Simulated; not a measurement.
Exchange energies: the exact (Fock) value of the Kohn-Sham orbitals and density-functional approximations, as 100 (|E| - |E exact|)/|E exact|, negative where the magnitude is too small. Species: Cd+ [Kr] 4d10 5s1; Mn+ [Ar] 3d5 4s1; Sr [Kr] 5s2; Os3+ [Xe] 4f14 5d5; Lr+ [Rn] 5f14 7s2. Calculated with a radial shooting solver on a logarithmic mesh with Libxc functionals: non-relativistic Kohn-Sham, PBE, spin-polarised, spherical densities, point nucleus. Every spin shell is full or empty, so the densities are truly spherical. Functionals are evaluated on that one density, not self-consistently.

functional            Cd+       Mn+        Sr      Os3+       Lr+
exact (hartree)  -148.651  -50.7862  -101.876  -316.204  -519.616
LDA                 -4.92     -6.44     -5.43     -3.84     -3.35
PBEsol              -2.28     -2.78     -2.48     -1.77     -1.59
RPBE                -0.21     +0.09     -0.17     -0.16     -0.20
PW91                +0.01     +0.14     +0.02     +0.11     +0.07
PW86                -0.16     +0.45     +0.01     -0.30     -0.44
OPTX                +1.21     +0.62     +0.92     +1.91     +2.22
WC                  -0.86     -1.05     -0.95     -0.58     -0.52
AM05                -4.57     -5.77     -5.01     -3.63     -3.20
G96                 +0.36     +0.40     +0.32     +0.53     +0.51
APBE                +0.33     +0.69     +0.41     +0.32     +0.23
TPSS                -0.25     +0.24     -0.14     -0.35     -0.46
SCAN                +0.19     +0.40     +0.23     +0.11     +0.01
r2SCAN              -0.08     +0.13     -0.05     -0.12     -0.22
MVS                 +0.08     +0.03     +0.03     +0.12     +0.05

Cost: 5 timed runs behind this needed 0.24 to 0.51 s of wall time each (median 0.32 s), on one thread (processor not recorded).
